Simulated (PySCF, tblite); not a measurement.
Parent: `[CH3:1][c:2]1[cH:3][p:4][cH:5][cH:6][n:7]1`, C5H6NP.

Computed geometry: GFN2-xTB, gas phase. One conformer each, not checked by frequencies here.

| coordinate of the parent | value |
| --- | --- |
| C1–C2 | 1.500 Å |
| C2–C3 | 1.388 Å |
| C3–P4 | 1.731 Å |
| P4–C5 | 1.736 Å |
| C5–C6 | 1.380 Å |
| C6–N7 | 1.321 Å |
| C2–N7 | 1.325 Å |
| C1–C2–C3 | 119.3° |
| C1–C2–N7 | 115.4° |
| C3–C2–N7 | 125.2° |
| C2–C3–P4 | 124.7° |
| C3–P4–C5 | 98.6° |
| P4–C5–C6 | 123.4° |
| C5–C6–N7 | 127.1° |
| C2–N7–C6 | 121.1° |

**Question.** In one relative the bonds that all share with the parent change as follows (parent's numbers): C1–C2 -0.073, C2–C3 +0.003, C3–P4 +0.004, P4–C5 +0.001, C5–C6 +0.003, C6–N7 -0.004, C2–N7 +0.004 Å. Which is it?
A. `[CH3:1][C:2]([CH3:3])([CH3:4])[c:5]1[cH:6][p:7][cH:8][cH:9][n:10]1`
B. `[N:1]#[C:2][c:3]1[cH:4][p:5][cH:6][cH:7][n:8]1`
C. `[CH3:1][c:2]1[cH:3][p:4][c:5]([Cl:6])[cH:7][n:8]1`

**Answer.** B. The changes in all of them (Å):

```csv
SMILES,C1–C2,C2–C3,C3–P4,P4–C5,C5–C6,C6–N7,C2–N7
N#Cc1cpccn1,-0.073,+0.003,+0.004,+0.001,+0.003,-0.004,+0.004
Cc1cpc(Cl)cn1,-0.001,0.000,0.000,+0.009,+0.003,-0.004,+0.001
CC(C)(C)c1cpccn1,+0.022,0.000,0.000,-0.001,0.000,-0.002,0.000
```

Atoms are paired thus: N#Cc1cpccn1: C1 = C2, C2 = C3, C3 = C4, P4 = P5, C5 = C6, C6 = C7, N7 = N8; Cc1cpc(Cl)cn1: C1 = C1, C2 = C2, C3 = C3, P4 = P4, C5 = C5, C6 = C7, N7 = N8; CC(C)(C)c1cpccn1: C1 = C2, C2 = C5, C3 = C6, P4 = P7, C5 = C8, C6 = C9, N7 = N10.

Time and hardware: 3 of the runs behind this (inputs of 11 to 22 atoms) needed 0.13 to 42 s of wall time each, on one thread of Arm Neoverse V1 (where recorded). Some hosts were shared with other jobs.
